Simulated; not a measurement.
The numbers below are computed, except where a source is named.
Species: Fr I. Configuration: [Rn] 7s1 (the NIST ground configuration). Code: a radial shooting solver on a logarithmic mesh with Libxc functionals. Model: Dirac Kohn-Sham, PBE, spin-unpolarised, spherical densities, finite nucleus; Fermi nuclear charge, rms radius 5.6951 fm.

Spin-orbit splittings of the eigenvalues, e(l+1/2) - e(l-1/2), with zeta = 2 splitting/(2l+1) and mean radii in bohr:

2p: occ. 6; splitting (eV) 2909; zeta (eV) 1939; <r> j=l-1/2 0.05011; <r> j=l+1/2 0.05967
3p: occ. 6; splitting (eV) 660.0; zeta (eV) 440.0; <r> j=l-1/2 0.1506; <r> j=l+1/2 0.1679
3d: occ. 10; splitting (eV) 137.6; zeta (eV) 55.02; <r> j=l-1/2 0.1453; <r> j=l+1/2 0.1505
4p: occ. 6; splitting (eV) 167.0; zeta (eV) 111.3; <r> j=l-1/2 0.3495; <r> j=l+1/2 0.3849
4d: occ. 10; splitting (eV) 31.07; zeta (eV) 12.43; <r> j=l-1/2 0.3850; <r> j=l+1/2 0.3960
4f: occ. 14; splitting (eV) 7.619; zeta (eV) 2.177; <r> j=l-1/2 0.3944; <r> j=l+1/2 0.4001
5p: occ. 6; splitting (eV) 35.75; zeta (eV) 23.83; <r> j=l-1/2 0.7894; <r> j=l+1/2 0.8719
5d: occ. 10; splitting (eV) 4.963; zeta (eV) 1.985; <r> j=l-1/2 1.017; <r> j=l+1/2 1.049
6p: occ. 6; splitting (eV) 4.547; zeta (eV) 3.032; <r> j=l-1/2 2.056; <r> j=l+1/2 2.353

Time and hardware: the run behind this needed 0.18 s of wall time on one thread of Arm Neoverse V2. The host was shared, so the time is rough.
